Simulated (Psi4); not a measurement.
F2Sr (SMILES [F][Sr][F]), singlet, at a GFN2-xTB geometry (such geometries of metal compounds can be far from the true shape) (core potentials on Sr).

Input for Psi4:
```
memory 2 GB

molecule {
0 1
Sr   -0.41021296   -0.09466902   -0.03657170
F     0.68751268    1.35864233   -0.92031756
F     1.04449760   -0.95892868    1.07473142
}

set {
  basis def2-svp
}

energy('wb97x')
print_variables()
```

Task: Predict the number of basis functions from WB97X/def2-SVP run with Psi4.

Result: 51

Task: Predict the total energy from WB97X/def2-SVP.

Result: -460.639911 Ry

Task: What is the computed nuclear repulsion energy (WB97X/def2-SVP)?

Result: 60.9746 Eh

Task: Give the dipole moment at the level WB97X/def2-SVP.

Result: 8.35 D
